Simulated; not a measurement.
Someone proposes this structure and relaxes it. H4O3Si3, drawn as O[Si]1=[Si](O[SiH3])O1.

```xyz
10

O      3.1970    -0.1432     0.5268
Si     0.2622     0.7446    -1.1536
Si     2.0359     0.4968    -0.5950
O     -1.4435     0.5041    -0.9333
O      1.6386     1.4108    -2.0786
Si    -2.0214    -0.3952     0.4357
H      2.8837    -0.6705     1.3318
H     -1.4712    -1.7585     0.3947
H     -3.4898    -0.4572     0.3959
H     -1.5915     0.2685     1.6756
```
Charge 0, spin multiplicity 1.

Question: Describe the outcome of relaxing it with PBE0/def2-TZVP, restricted as run.

Answer: After 57 energy evaluations the energy has fallen by 144.5 kcal/mol and it rearranges. Against the intended bonding: No longer counted as bonds: Si2–Si3 (1.88 → 3.28 Å). The end point (C1): minimum.

Final geometry:
```xyz
10

O      3.5224    -0.1843     0.1335
Si     0.0343     1.4812     0.0736
Si     2.8083     0.3493    -1.2608
O     -0.9647     0.1775    -0.0097
O      1.3878     0.8860    -0.6411
Si    -2.4617    -0.4035     0.3444
H      4.4030    -0.5514     0.0176
H     -2.3217    -1.5697     1.2505
H     -3.1218    -0.8259    -0.9154
H     -3.2859     0.6410     1.0074
```

Another start of this set ends 23.2 kcal/mol lower at this level (bonds 1 H–O, 3 H–Si, 5 O–Si, 1 Si–Si; C1). Bonds are judged by distance (1.2 times the sum of covalent radii, 1.32 for bridging hydrogen, 1.5 where pieces are held stiffly; atoms across a flat four-ring of two O, N, S or halogen bridges, and doubly bridged s-block atoms, are not joined).
